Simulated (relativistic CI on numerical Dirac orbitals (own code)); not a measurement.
**Electric-dipole transitions in Hs XI**

Computed by Dirac-Coulomb-Breit CI, separate exchange-only KLI orbitals for each configuration, model QED, unscaled Slater integrals (own radial code, finite nucleus).

CI space (outside the closed core [Xe] 4f14 5d10): 5f¹²6s²6p⁶, 5f¹⁴6s²6p⁴, 5f¹³6s²6p⁵, 5f¹²6s²6p⁵6d, 5f¹⁴6s6p⁵, 5f¹³6s²6p⁴6d, 5f¹⁴6p⁶, 5f¹³6s6p⁶, 5f¹⁰6s²6p⁶6d², 5f¹³6s²6p⁴7s, 5f¹¹6s²6p⁶6d, 5f¹²6s6p⁶6d, 5f¹³6s²6p⁴7p, 5f¹²6s²6p⁵7s, 5f¹¹6s²6p⁶5g, 5f¹¹6s²6p⁶7s, 5f¹³6s²6p⁴6f, 5f¹²6s²6p⁵6g, 5f¹³6s²6p⁴5g, 5f¹²6s6p⁶6f, 5f¹³6s²6p⁴6g, 5f¹³6s6p⁵7p, 5f¹²6s²6p⁵7d, 5f¹³6p⁶6d, 5f¹³6p⁶7s, 5f¹³6p⁶5g. Levels of other configurations are missing.

| λ vac (nm) | Lower | Upper | A (s⁻¹) | E lower (eV) | E upper (eV) |
| --- | --- | --- | --- | --- | --- |
| 17.353 | 5f¹⁴6s²6p⁴ ³P2 [1] | 5f¹⁴6s6p⁵ ³P°2 [245] | 5.77e+10 | 0.0000 | 71.4487 |
| 18.831 | 5f¹³6s²6p⁵ ³F4 [3] | 5f¹²6s²6p⁵6d ³G°5 [371] | 2.89e+10 | 9.6201 | 75.4612 |
| 18.947 | 5f¹³6s²6p⁵ ¹F3 [4] | 5f¹²6s²6p⁵6d ³G°4 [362] | 4.44e+10 | 9.7044 | 75.1407 |
| 18.967 | 5f¹³6s²6p⁵ ³G5 [5] | 5f¹²6s²6p⁵6d ³G°5 [371] | 7.44e+10 | 10.0914 | 75.4612 |
| 19.066 | 5f¹³6s²6p⁵ ³G5 [5] | 5f¹²6s²6p⁵6d ³H°6 [360] | 3.50e+10 | 10.0914 | 75.1205 |
| 19.220 | 5f¹³6s²6p⁵ ³G5 [5] | 5f¹²6s²6p⁵6d ³H°6 [344] | 2.83e+10 | 10.0914 | 74.6006 |
| 19.481 | 5f¹³6s²6p⁵ ³F4 [3] | 5f¹²6s²6p⁵6d ³G°5 [298] | 2.74e+10 | 9.6201 | 73.2646 |
| 19.545 | 5f¹⁴6s²6p⁴ ³P2 [1] | 5f¹³6s²6p⁴6d ³D°3 [120] | 3.13e+10 | 0.0000 | 63.4361 |
| 22.727 | 5f¹³6s²6p⁵ ¹F3 [4] | 5f¹³6s²6p⁴6d ¹F°3 [124] | 3.41e+10 | 9.7044 | 64.2574 |
| 22.921 | 5f¹³6s²6p⁵ ³F4 [3] | 5f¹³6s²6p⁴6d ³G°5 [122] | 2.69e+10 | 9.6201 | 63.7131 |
| 23.122 | 5f¹³6s²6p⁵ ³G5 [5] | 5f¹³6s²6p⁴6d ³G°5 [122] | 3.82e+10 | 10.0914 | 63.7131 |
| 23.180 | 5f¹³6s²6p⁵ ³F4 [3] | 5f¹³6s²6p⁴6d ³F°4 [117] | 3.25e+10 | 9.6201 | 63.1082 |
| 23.216 | 5f¹³6s²6p⁵ ¹F3 [4] | 5f¹³6s²6p⁴6d ³F°4 [117] | 4.21e+10 | 9.7044 | 63.1082 |
| 23.273 | 5f¹³6s²6p⁵ ³F4 [3] | 5f¹³6s²6p⁴6d ³G°5 [112] | 2.96e+10 | 9.6201 | 62.8937 |
| 23.280 | 5f¹³6s²6p⁵ ³F2 [8] | 5f¹³6s²6p⁴6d ³G°3 [165] | 5.78e+10 | 14.6458 | 67.9029 |
| 23.317 | 5f¹³6s²6p⁵ ³G5 [5] | 5f¹³6s²6p⁴6d ³H°6 [119] | 8.28e+10 | 10.0914 | 63.2653 |
| 23.396 | 5f¹³6s²6p⁵ ³G4 [9] | 5f¹³6s²6p⁴6d ³G°4 [176] | 4.59e+10 | 15.5364 | 68.5313 |
| 23.434 | 5f¹³6s²6p⁵ ³G4 [9] | 5f¹³6s²6p⁴6d ³H°5 [174] | 8.49e+10 | 15.5364 | 68.4441 |
| 23.463 | 5f¹³6s²6p⁵ ³F3 [7] | 5f¹³6s²6p⁴6d ³G°4 [148] | 5.77e+10 | 13.6924 | 66.5358 |
| 23.667 | 5f¹³6s²6p⁵ ¹D2 [6] | 5f¹³6s²6p⁴6d ¹D°2 [126] | 6.70e+10 | 12.0305 | 64.4169 |

Terms are leading LS components. Brackets give the number of a level in order of energy, since labels repeat. The list gives strong lines, with weight on those to low levels, without lines whose two gauges differ by over a factor of 2.5, among the lowest 400 of 9998 levels, so that lines to higher ones, which can be the strongest, are missing. Levels whose partners in the same complex of configurations lie outside the list can be far off, and so can their lines. Rates are taken at the computed energies, electric ones in the length gauge.

At this charge transitions that keep the count of f electrons are usually good to a few per cent. Terms inside the open d or f shell come out 10 to 20 % too wide with unscaled integrals. Levels and lines within the n = 5 or 6 shells can be off by up to 10 % or somewhat more, and those that change n by about 2 %, since core polarisation is missing. Levels that differ in their count of f electrons can be misplaced by several ten thousand cm⁻¹, since the correlation energy of f electrons is missing or only estimated; rates across such gaps can be off by orders of magnitude. The computed lowest level isn't the tabulated ground level, which NIST ASD gives as 5f12 3H6; for such ions that label comes from theory and may be the wrong one.

LS names give the leading component of a level, which can be under half, so a name can repeat, a term be missing and a line seem to break the LS rules.

The run behind this took 31 s of wall time on one thread (processor not recorded).
